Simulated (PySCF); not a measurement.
InAt, r²SCAN: how much the basis matters

PySCF, UKS reference; singlet, unpaired electrons none; De to In + At without counterpoise correction.

```
     basis                           relativity  functions  Re (Å)  ωe (cm⁻¹)  De (eV)  μ (D)
cc-pVDZ-PP  scalar-relativistic core potentials         46   2.873        154     3.44  -3.25
  def2-SVP  scalar-relativistic core potentials         52   2.872        154     3.45  -3.22
 def2-SVPD  scalar-relativistic core potentials         67   2.878        152     3.46  -3.32
```

Q: How does each smaller set differ from the one with most functions, def2-SVPD?

A: cc-pVDZ-PP: -0.5 pm, +1.3 % in ωe, -0.02 eV in De; def2-SVP: -0.6 pm, +1.3 % in ωe, -0.01 eV in De. All at r²SCAN; the set with most functions is neither the basis-set limit nor always the best.

A positive dipole means In(−)At(+). Spin–orbit coupling is left out, which matters for elements this heavy, above all for dissociation energies.
